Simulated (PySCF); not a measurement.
PySCF job for C2HF3O2, SMILES O=C(O)C(F)(F)F (connectivity only; charge and spin as stated), charge -1, multiplicity 2, PBE/def2-SVPD. Coordinates come from a r2SCAN-D4/def2-SVPD optimisation. The spin state was assumed, not searched. Other conformers were not sampled.

```python
import numpy as np
from pyscf import gto, scf, dft, lo
from pyscf.data import radii
from pyscf.prop.polarizability import uks as pol

mol = gto.M(
    atom='''
    O     1.59370599   -0.73170804    0.76737953
    C     0.88148845    0.37439401    0.18891903
    O     1.48040379    1.08570350   -0.67799508
    C    -0.54110768   -0.00975335    0.00399915
    F    -1.09143577   -0.62392905    1.09302063
    F    -1.32481285    1.05962336   -0.28513022
    F    -0.81324057   -0.91588099   -1.04708833
    H     2.43023968   -0.69812761    0.28019659
    ''',
    basis='def2-SVPD',
    charge=-1,
    spin=1,
    max_memory=1600,
    verbose=4,
)
mf = dft.UKS(mol, xc='pbe').density_fit(auxbasis='def2-universal-jkfit')
mf.grids.level = 3
mf.conv_tol = 1e-10
mf.max_cycle = 100
mf.kernel()
fine, coarse = mf.grids, dft.Grids(mol).set(level=1).build(with_non0tab=True)
for _ in range(3):  # follow internal instabilities
    mf.grids = coarse
    mo, _, stable, _ = mf.stability(return_status=True, nroots=4)
    mf.grids = fine
    if stable:
        break
    mf.kernel(mf.make_rdm1(mo, mf.mo_occ))
mf.analyze()

# [left out here: the lines that compute and print the populations, bond orders and multipoles]
```

It prints:

```
PySCF version 2.14.0

[INPUT] verbose = 4
[INPUT] num. atoms = 8
[INPUT] num. electrons = 57
[INPUT] charge = -1
[INPUT] spin (= nelec alpha-beta = 2S) = 1
[INPUT] symmetry False subgroup None
[INPUT] Mole.unit = angstrom
[INPUT] Symbol           X                Y                Z      unit          X                Y                Z       unit  Magmom
[INPUT]  1 O      1.593705990000  -0.731708040000   0.767379530000 AA    3.011667844179  -1.382727798742   1.450137145297 Bohr   0.0
[INPUT]  2 C      0.881488450000   0.374394010000   0.188919030000 AA    1.665771752467   0.707502141578   0.357005226418 Bohr   0.0
[INPUT]  3 O      1.480403790000   1.085703500000  -0.677995080000 AA    2.797557716868   2.051682267482  -1.281225015003 Bohr   0.0
[INPUT]  4 C     -0.541107680000  -0.009753350000   0.003999150000 AA   -1.022545319099  -0.018431160297   0.007557298231 Bohr   0.0
[INPUT]  5 F     -1.091435770000  -0.623929050000   1.093020630000 AA   -2.062514687854  -1.179055025660   2.065509639200 Bohr   0.0
[INPUT]  6 F     -1.324812850000   1.059623360000  -0.285130220000 AA   -2.503533452804   2.002397945591  -0.538818025637 Bohr   0.0
[INPUT]  7 F     -0.813240570000  -0.915880990000  -1.047088330000 AA   -1.536801950685  -1.730764233796  -1.978710171928 Bohr   0.0
[INPUT]  8 H      2.430239680000  -0.698127610000   0.280196590000 AA    4.592487412251  -1.319269982897   0.529494816137 Bohr   0.0

nuclear repulsion = 329.830437061366
number of shells = 65
number of NR pGTOs = 235
number of NR cGTOs = 163
basis = def2-SVPD
ecp = {}


[settings echo left out]
init E= -526.665587114039
  alpha nocc = 29  HOMO = -0.150699666977735  LUMO = -0.0175352404827227
  beta  nocc = 28  HOMO = -0.35389760069767  LUMO = -0.150699666977734

WARN: HOMO -0.150699666977735 >= LUMO -0.150699666977734

cycle= 1 E= -525.625493068737  delta_E= 1.04  |g|= 0.902  |ddm|= 3.08
  alpha nocc = 29  HOMO = 0.166519899112761  LUMO = 0.189633330312159
  beta  nocc = 28  HOMO = 0.15051449869051  LUMO = 0.169026506981669
  HOMO = 0.166519899113  LUMO = 0.169026506982  gap/eV = 0.06821
cycle= 2 E= -522.463127770546  delta_E= 3.16  |g|= 2.49  |ddm|= 81.6
  alpha nocc = 29  HOMO = 0.0315517237512886  LUMO = 0.135592528529384
  beta  nocc = 28  HOMO = -0.0926613412580855  LUMO = 0.0714413995265675
  HOMO = 0.0315517237513  LUMO = 0.0714413995266  gap/eV = 1.08545
cycle= 3 E= -525.723045121048  delta_E= -3.26  |g|= 0.716  |ddm|= 81.3
  alpha nocc = 29  HOMO = 0.0676769318273012  LUMO = 0.143013994140749
  beta  nocc = 28  HOMO = -0.0527420471219253  LUMO = 0.105665252322749
  HOMO = 0.0676769318273  LUMO = 0.105665252323  gap/eV = 1.03371
cycle= 4 E= -525.930334516162  delta_E= -0.207  |g|= 0.134  |ddm|= 2.96
  alpha nocc = 29  HOMO = 0.0899405754755489  LUMO = 0.156250396775448
  beta  nocc = 28  HOMO = -0.0170030497865579  LUMO = 0.129454235199194
  HOMO = 0.0899405754755  LUMO = 0.129454235199  gap/eV = 1.07522
cycle= 5 E= -525.931142513006  delta_E= -0.000808  |g|= 0.129  |ddm|= 2.27
  alpha nocc = 29  HOMO = 0.0826009055650907  LUMO = 0.153646979258161
  beta  nocc = 28  HOMO = -0.025246305189806  LUMO = 0.12361409376286
  HOMO = 0.0826009055651  LUMO = 0.123614093763  gap/eV = 1.11603
cycle= 6 E= -525.93716015741  delta_E= -0.00602  |g|= 0.0283  |ddm|= 0.969
  alpha nocc = 29  HOMO = 0.0822968434632729  LUMO = 0.153345051274502
  beta  nocc = 28  HOMO = -0.0275904509453326  LUMO = 0.123493810418966
  HOMO = 0.0822968434633  LUMO = 0.123493810419  gap/eV = 1.12103
cycle= 7 E= -525.937487214423  delta_E= -0.000327  |g|= 0.00748  |ddm|= 0.133
  alpha nocc = 29  HOMO = 0.081171167328872  LUMO = 0.153207242179434
  beta  nocc = 28  HOMO = -0.0290567031560318  LUMO = 0.12258183548031
  HOMO = 0.0811711673289  LUMO = 0.12258183548  gap/eV = 1.12684
cycle= 8 E= -525.93750913048  delta_E= -2.19e-05  |g|= 0.00385  |ddm|= 0.112
  alpha nocc = 29  HOMO = 0.0812084958894266  LUMO = 0.153177743098929
  beta  nocc = 28  HOMO = -0.0290559933685373  LUMO = 0.122649401711312
  HOMO = 0.0812084958894  LUMO = 0.122649401711  gap/eV = 1.12766
cycle= 9 E= -525.937513776548  delta_E= -4.65e-06  |g|= 0.00151  |ddm|= 0.0167
  alpha nocc = 29  HOMO = 0.081271762679485  LUMO = 0.153165117332283
  beta  nocc = 28  HOMO = -0.0290012577930945  LUMO = 0.122725461526329
  HOMO = 0.0812717626795  LUMO = 0.122725461526  gap/eV = 1.12801
cycle= 10 E= -525.937514505307  delta_E= -7.29e-07  |g|= 0.000495  |ddm|= 0.0136
  alpha nocc = 29  HOMO = 0.0812207178053201  LUMO = 0.153157129542684
  beta  nocc = 28  HOMO = -0.0290228759812674  LUMO = 0.12267554737083
  HOMO = 0.0812207178053  LUMO = 0.122675547371  gap/eV = 1.12804
cycle= 11 E= -525.937514603745  delta_E= -9.84e-08  |g|= 0.000141  |ddm|= 0.0095
  alpha nocc = 29  HOMO = 0.0812442330752523  LUMO = 0.153168739642876
  beta  nocc = 28  HOMO = -0.0290015608558232  LUMO = 0.122697594260238
  HOMO = 0.0812442330753  LUMO = 0.12269759426  gap/eV = 1.12800
[...]
pop of  1 C 2px       0.44689 | 0.44258
pop of  1 C 2py       0.51635 | 0.38853
pop of  1 C 2pz       0.63883 | 0.37447
pop of  1 C 3px       0.00470 | 0.00435
pop of  1 C 3py       0.00448 | 0.00427
pop of  1 C 3pz       0.00457 | 0.00360
pop of  1 C 3dxy      0.00287 | 0.00178
pop of  1 C 3dyz      0.00391 | 0.00183
pop of  1 C 3dz^2     0.00501 | 0.00308
pop of  1 C 3dxz      0.00361 | 0.00170
pop of  1 C 3dx2-y2    0.00258 | 0.00272
pop of  1 C 4dxy      0.00116 | 0.00094
pop of  1 C 4dyz      0.00325 | 0.00035
pop of  1 C 4dz^2     0.00192 | 0.00024
pop of  1 C 4dxz      0.00127 | 0.00072
pop of  1 C 4dx2-y2    0.00055 | 0.00036
pop of  2 O 1s        0.99996 | 0.99996
pop of  2 O 2s        0.85732 | 0.85386
pop of  2 O 3s        0.00669 | 0.00624
pop of  2 O 4s        0.00202 | 0.00061
pop of  2 O 2px       0.85539 | 0.85082
pop of  2 O 2py       0.86321 | 0.73952
pop of  2 O 2pz       0.84094 | 0.71117
pop of  2 O 3px       0.00443 | 0.00479
pop of  2 O 3py       0.00434 | 0.00213
pop of  2 O 3pz       0.00344 | 0.00169
pop of  2 O 4px       0.00041 | 0.00041
pop of  2 O 4py       0.00047 | 0.00049
pop of  2 O 4pz       0.00039 | 0.00033
pop of  2 O 3dxy      0.00092 | 0.00087
pop of  2 O 3dyz      0.00165 | 0.00148
pop of  2 O 3dz^2     0.00062 | 0.00072
pop of  2 O 3dxz      0.00101 | 0.00100
pop of  2 O 3dx2-y2    0.00042 | 0.00045
pop of  2 O 4dxy      0.00044 | 0.00015
pop of  2 O 4dyz      0.00070 | 0.00026
pop of  2 O 4dz^2     0.00059 | 0.00017
pop of  2 O 4dxz      0.00042 | 0.00016
pop of  2 O 4dx2-y2    0.00025 | 0.00027
pop of  3 C 1s        0.99992 | 0.99992
pop of  3 C 2s        0.45590 | 0.44967
pop of  3 C 3s        0.00751 | 0.00537
pop of  3 C 4s        0.00392 | 0.00097
pop of  3 C 2px       0.48301 | 0.46069
pop of  3 C 2py       0.35678 | 0.34077
pop of  3 C 2pz       0.37294 | 0.33730
pop of  3 C 3px       0.00562 | 0.00527
pop of  3 C 3py       0.00575 | 0.00545
pop of  3 C 3pz       0.00552 | 0.00531
pop of  3 C 3dxy      0.00257 | 0.00218
pop of  3 C 3dyz      0.00352 | 0.00266
pop of  3 C 3dz^2     0.00278 | 0.00246
pop of  3 C 3dxz      0.00251 | 0.00196
pop of  3 C 3dx2-y2    0.00258 | 0.00217
pop of  3 C 4dxy      0.00103 | 0.00101
pop of  3 C 4dyz      0.00061 | 0.00056
pop of  3 C 4dz^2     0.00055 | 0.00045
pop of  3 C 4dxz      0.00094 | 0.00091
pop of  3 C 4dx2-y2    0.00054 | 0.00054
pop of  4 F 1s        0.99997 | 0.99997
pop of  4 F 2s        0.92127 | 0.92009
pop of  4 F 3s        0.00292 | 0.00289
pop of  4 F 4s        0.00172 | 0.00072
pop of  4 F 2px       0.93663 | 0.93783
pop of  4 F 2py       0.93014 | 0.92392
pop of  4 F 2pz       0.84664 | 0.84778
pop of  4 F 3px       0.00247 | 0.00206
pop of  4 F 3py       0.00148 | 0.00145
pop of  4 F 3pz       0.00180 | 0.00109
pop of  4 F 4px       0.00037 | 0.00021
pop of  4 F 4py       0.00048 | 0.00019
pop of  4 F 4pz       0.00067 | 0.00019
pop of  4 F 3dxy      0.00045 | 0.00034
pop of  4 F 3dyz      0.00094 | 0.00093
pop of  4 F 3dz^2     0.00081 | 0.00081
pop of  4 F 3dxz      0.00082 | 0.00079
pop of  4 F 3dx2-y2    0.00026 | 0.00025
pop of  4 F 4dxy      0.00070 | 0.00021
pop of  4 F 4dyz      0.00049 | 0.00042
pop of  4 F 4dz^2     0.00036 | 0.00035
pop of  4 F 4dxz      0.00044 | 0.00039
pop of  4 F 4dx2-y2    0.00026 | 0.00022
pop of  5 F 1s        0.99997 | 0.99997
pop of  5 F 2s        0.91886 | 0.91791
pop of  5 F 3s        0.00294 | 0.00290
pop of  5 F 4s        0.00143 | 0.00069
pop of  5 F 2px       0.90082 | 0.90247
pop of  5 F 2py       0.85060 | 0.85124
pop of  5 F 2pz       0.95860 | 0.95275
pop of  5 F 3px       0.00217 | 0.00193
pop of  5 F 3py       0.00168 | 0.00131
pop of  5 F 3pz       0.00166 | 0.00158
pop of  5 F 4px       0.00046 | 0.00031
pop of  5 F 4py       0.00037 | 0.00025
pop of  5 F 4pz       0.00065 | 0.00025
pop of  5 F 3dxy      0.00122 | 0.00120
pop of  5 F 3dyz      0.00060 | 0.00059
pop of  5 F 3dz^2     0.00051 | 0.00050
pop of  5 F 3dxz      0.00042 | 0.00033
pop of  5 F 3dx2-y2    0.00064 | 0.00064
pop of  5 F 4dxy      0.00053 | 0.00053
pop of  5 F 4dyz      0.00041 | 0.00034
pop of  5 F 4dz^2     0.00033 | 0.00032
pop of  5 F 4dxz      0.00056 | 0.00026
pop of  5 F 4dx2-y2    0.00029 | 0.00027
pop of  6 F 1s        0.99997 | 0.99997
pop of  6 F 2s        0.93588 | 0.93065
pop of  6 F 3s        0.00328 | 0.00301
pop of  6 F 4s        0.00064 | 0.00065
pop of  6 F 2px       0.97544 | 0.95910
pop of  6 F 2py       0.89816 | 0.88671
pop of  6 F 2pz       0.87167 | 0.86020
pop of  6 F 3px       0.00327 | 0.00236
pop of  6 F 3py       0.00181 | 0.00130
pop of  6 F 3pz       0.00159 | 0.00110
pop of  6 F 4px       0.00062 | 0.00022
pop of  6 F 4py       0.00030 | 0.00027
pop of  6 F 4pz       0.00019 | 0.00020
pop of  6 F 3dxy      0.00034 | 0.00029
pop of  6 F 3dyz      0.00107 | 0.00103
pop of  6 F 3dz^2     0.00057 | 0.00056
pop of  6 F 3dxz      0.00048 | 0.00038
pop of  6 F 3dx2-y2    0.00032 | 0.00032
pop of  6 F 4dxy      0.00032 | 0.00030
pop of  6 F 4dyz      0.00090 | 0.00047
pop of  6 F 4dz^2     0.00041 | 0.00037
pop of  6 F 4dxz      0.00054 | 0.00032
pop of  6 F 4dx2-y2    0.00026 | 0.00024
pop of  7 H 1s        0.34822 | 0.32990
pop of  7 H 2s        0.00948 | 0.00794
pop of  7 H 2px       0.00102 | 0.00105
pop of  7 H 2py       0.00239 | 0.00147
pop of  7 H 2pz       0.00308 | 0.00161
pop of  7 H 3px       0.00070 | 0.00052
pop of  7 H 3py       0.00119 | 0.00069
pop of  7 H 3pz       0.00153 | 0.00041
In total            29.00000 | 28.00000
 [note: PySCF takes these on meta-Lowdin orbitals]
 ** Mulliken atomic charges   ( Nelec_alpha | Nelec_beta ) **
charge of  0O =     -0.55946  (     4.31037      4.24909 )
charge of  1C =      0.16182  (     3.16567      2.67251 )
charge of  2O =     -0.62357  (     4.44603      4.17754 )
charge of  3C =      0.65988  (     2.71450      2.62562 )
charge of  4F =     -0.29520  (     4.65210      4.64310 )
charge of  5F =     -0.28424  (     4.64570      4.63854 )
charge of  6F =     -0.34804  (     4.69802      4.65002 )
charge of  7H =      0.28881  (     0.36760      0.34359 )

WARN: System has nonzero charge -1; the dipole moment is origin-dependent.
Location of origin: [0. 0. 0.]

Dipole moment(X, Y, Z, Debye): -2.05211, -1.51400,  0.50380
Mulliken charges [-0.3385 -0.2527 -0.5186  1.2315 -0.4076 -0.4136 -0.4601  0.1595] spin [-0.1319  1.0205  0.0953  0.0038 -0.0256 -0.0204  0.0346  0.0237]
lowdin charges [-0.0974 -0.1732 -0.3099  0.0202 -0.1198 -0.1098 -0.1497 -0.0604] spin [0.0963 0.4131 0.2814 0.0999 0.0192 0.0152 0.0585 0.0165]
meta_lowdin charges [-0.5595  0.1618 -0.6236  0.6599 -0.2952 -0.2842 -0.348   0.2888] spin [0.0613 0.4932 0.2685 0.0889 0.009  0.0072 0.048  0.024 ]
bond order O1-C2: Mayer 0.479, Wiberg (Lowdin) 1.542
bond order O1-O3: Mayer -0.021, Wiberg (Lowdin) 0.457
bond order C2-O3: Mayer 1.405, Wiberg (Lowdin) 2.372
bond order O1-C4: Mayer 0.029, Wiberg (Lowdin) 0.256
bond order C2-C4: Mayer 0.908, Wiberg (Lowdin) 0.959
bond order O3-C4: Mayer 0.069, Wiberg (Lowdin) 0.305
bond order C2-F5: Mayer -0.036, Wiberg (Lowdin) 0.219
bond order C4-F5: Mayer 0.722, Wiberg (Lowdin) 1.538
bond order C2-F6: Mayer 0.002, Wiberg (Lowdin) 0.232
bond order C4-F6: Mayer 0.727, Wiberg (Lowdin) 1.560
bond order F5-F6: Mayer -0.010, Wiberg (Lowdin) 0.336
bond order C2-F7: Mayer 0.093, Wiberg (Lowdin) 0.211
bond order C4-F7: Mayer 0.627, Wiberg (Lowdin) 1.430
bond order F5-F7: Mayer -0.020, Wiberg (Lowdin) 0.351
bond order F6-F7: Mayer -0.008, Wiberg (Lowdin) 0.350
bond order O1-H8: Mayer 0.942, Wiberg (Lowdin) 1.297
bond order C2-H8: Mayer 0.116, Wiberg (Lowdin) 0.196
bond order O3-H8: Mayer 0.003, Wiberg (Lowdin) 0.106
dipole / D [-2.0521 -1.514   0.5038] traceless quadrupole (Buckingham) / D A [[-0.5588 -6.271   0.6873]
 [-6.271  -0.5696  4.7253]
 [ 0.6873  4.7253  1.1284]]
ESP charges [-0.6118  0.0349 -0.5946  0.5892 -0.2637 -0.2594 -0.263   0.3683]
Isotropic polarizability 58.4983355781
Polarizability anisotropy 12.0044708342
 [note: PySCF takes this from the diagonal elements only; the off-diagonal ones are sizeable in this frame, so the full anisotropy is larger]
```

The run converged. The highest occupied orbital lies above zero (+0.081 hartree): with PBE the extra electron is not bound and is held by the finite basis, so the polarizability and multipoles depend on the diffuse functions used.
